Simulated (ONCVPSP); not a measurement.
An odd input for ONCVPSP 4.0.1 (F)

Command:

```bash
oncvpsp.x < F.dat > F.out
```

Input:

```
# ATOM AND REFERENCE CONFIGURATION
# atsym  z   nc   nv     iexc    psfile
  F 9.00    1    2  -109134      upf
#
#   n    l    f
    1    0    2.00
    2    0    1.75
    2    1    5.25
#
# PSEUDOPOTENTIAL AND OPTIMIZATION
# lmax
    2
#
#   l,   rc,      ep,       ncon, nbas, qcut
    0    0.55    0.00    4    8   15.40
    1    1.90    0.00    6    9    8.60
    2    1.95    0.16    5    8    5.10
#
# LOCAL POTENTIAL
# lloc, lpopt,  rc(5),   dvloc0
    4    5    0.40    0.00
#
# VANDERBILT-KLEINMAN-BYLANDER PROJECTORs
# l, nproj, debl
    0    2    1.90
    1    1    0.70
    2    2    2.30
#
# MODEL CORE CHARGE
# icmod, fcfact, rcfact
    3    4.50    1.35
#
# LOG DERIVATIVE ANALYSIS
# epsh1, epsh2, depsh
   -3.00    5.00    0.02
#
# OUTPUT GRID
# rlmax, drl
    6.00    0.01
#
# TEST CONFIGURATIONS
# ncnf
    4
# nvcnf
#   n    l    f
    2
    2    0    2.00
    2    1    5.00
#
    2
    2    0    2.00
    2    1    4.00
#
    2
    2    0    2.00
    2    1    3.00
#
    2
    2    0    1.00
    2    1    6.00
#
```

This is an input that runs to its end, with one change: ncon of l = 1 set to 6. The unchanged file is no sound one. Note: ghosts flagged at negative energy: s at -520.2 eV, d at -89.0 eV; GHOST(+) flagged for p at 119.2 eV. A true bound ghost makes a file unfit for plane-wave use.

Problem. How does the run end?

Solution. The program refuses the input: "test_data: must have 3 <= ncon <= 5, l= 1".

```
ONCVPSP  (Optimized Norm-Conservinng Vanderbilt PSeudopotential)
scalar-relativistic version 4.0.1

test_data: must have 3 <= ncon <= 5, l=   1
ERROR: test_data found   1 ERROR; stopping
```
